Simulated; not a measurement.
All-electron atom: the flerovium ion Fl76+ in [Kr] 4d2 (not the ground configuration).

Method: Dirac Kohn-Sham, PBE, spin-unpolarised, spherical densities, point nucleus; open shells fill j = l - 1/2 first; computed with a radial shooting solver on a logarithmic mesh with Libxc functionals.

Energy parts (eV):
total: -1210698.24
kinetic: 1894487.90
electron-nucleus: -3274402.16
Hartree: 183266.07
exchange-correlation: -14050.05

Orbitals (lengths in bohr, moments of r in powers of bohr):
| orbital | occ. | eigenvalue (eV) | <r^4> | <1/r> |
|---|---|---|---|---|
| 1s1/2 | 2 | -208168.9 | 5.371e-08 | 203.5 |
| 2s1/2 | 2 | -46803.14 | 6.330e-06 | 54.83 |
| 2p1/2 | 2 | -45489.66 | 3.315e-06 | 54.27 |
| 2p3/2 | 4 | -33360.39 | 0.00001071 | 29.41 |
| 3s1/2 | 2 | -16169.08 | 0.0002204 | 19.13 |
| 3p1/2 | 2 | -15617.09 | 0.0001783 | 18.88 |
| 3p3/2 | 4 | -12583.05 | 0.0004001 | 12.25 |
| 3d3/2 | 4 | -11870.23 | 0.0002352 | 12.11 |
| 3d5/2 | 6 | -11361.01 | 0.0002862 | 11.20 |
| 4s1/2 | 2 | -7664.720 | 0.003240 | 8.744 |
| 4p1/2 | 2 | -7417.686 | 0.003039 | 8.599 |
| 4p3/2 | 4 | -6368.820 | 0.005522 | 6.279 |
| 4d3/2 | 2 | -6047.607 | 0.004650 | 6.149 |
| 4d5/2 | 0 | -5865.667 | 0.005308 | 5.812 |
| 4f5/2 | 0 | -5508.639 | 0.003322 | 5.618 |
| 4f7/2 | 0 | -5447.040 | 0.003528 | 5.493 |
| 5s1/2 | 0 | -4440.640 | 0.02595 | 4.893 |
| 5p1/2 | 0 | -4320.055 | 0.02572 | 4.819 |
| 5p3/2 | 0 | -3846.096 | 0.04083 | 3.781 |

The highest occupied level is 4d3/2 at -6047.6 eV. Summed over all electrons, <r^2> = 0.8008 bohr^2, which gives a Langevin (diamagnetic) susceptibility term of -0.634 x 10^-6 cm^3/mol. The density falls to 0.001 e/bohr^3 at r = 0.64 bohr.

Cost: the calculation behind this took 0.11 s on one thread (processor not recorded).
